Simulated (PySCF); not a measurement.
Telling isomers of C8H9F apart by NMR

All values are calculated (PySCF 2.14.0 with density-fitted response routines): GIAO PBE0/pcSseg-1 shieldings, geometry from GFN2-xTB. Non-relativistic Hamiltonian, in vacuum, rapidly exchanging positions averaged, single conformer.

Scale: TMS for ¹H (31.72 ppm) and ¹³C (186.93 ppm) (reference shieldings calculated alike). Splittings of carbon signals by F and P are missing where no couplings were computed. Where no couplings were computed, multiplicities follow the n + 1 count of equivalent neighbours, and m marks all less simple cases (inequivalent or close neighbours, rings, F or P nearby). Shifts are as computed. Against solution values, carbons near 30 ppm lie about +3 ppm off and those near 130 ppm about +5 ppm. Of 1211 compounds with measured shifts, 218 miss one by over three times the rms of a fit or turn the order of signals round; such compounds aren't used in these exercises.

(1) Tabulate the signals of `C=CC(=C)C1=C[C@H](F)C1`, `C=CC(=C)C(=C)/C=C\F` and their relative energies.

(2) What is the quickest way to tell C=CC(=C)C1=C[C@H](F)C1 from C=CC(=C)C(=C)/C=C\F?

Results:

(1) 
```json
{"SMILES": "C=CC(=C)C1=C[C@H](F)C1", "carbon types": "2×C 3×CH 3×CH2", "δC": "153.9, 147.7, 143.6, 140.7, 126.1, 125.9, 86.3, 40.5", "δH": "6.75 (m, 1H), 6.50 (m, 1H), 5.93 (m, 1H), 5.68 (m, 1H), 5.58 (m, 1H), 5.57 (m, 1H), 5.49 (m, 1H), 2.88 (m, 1H), 2.85 (m, 1H)", "E rel. (kcal/mol)": "0.0"}
{"SMILES": "C=CC(=C)C(=C)/C=C\\F", "carbon types": "2×C 3×CH 3×CH2", "δC": "158.5, 156.9, 149.4, 146.5, 125.9, 125.0, 124.6, 120.3", "δH": "6.80 (m, 1H), 6.64 (m, 1H), 5.72 (m, 1H), 5.65 (m, 1H), 5.63 (br s, 1H), 5.58 (m, 1H), 5.47 (m, 1H), 5.34 (m, 1H), 5.05 (br s, 1H)", "E rel. (kcal/mol)": "0.1"}
```

Energies are electronic energies at PBE0/pcSseg-1 on these geometries, without zero-point or thermal terms, each for the one conformer computed, which needn't be the lowest.

(2) Both give the same number of carbon signals, with the same numbers of each carbon type, so the positions decide. The first has an allylic sp3 CH2 at 40.5 ppm, the second an alkene CH at 120.3 ppm. Their most deshielded carbons lie at 153.9 and 158.5 ppm.

Of two timed runs behind this (PBE0/pcSseg-1 NMR shielding; inputs of 18 atoms), the shorter took 87 s of wall time and the longer 1.8 min, on one thread of Intel Xeon at 2.5 GHz. The hosts were shared with other jobs.
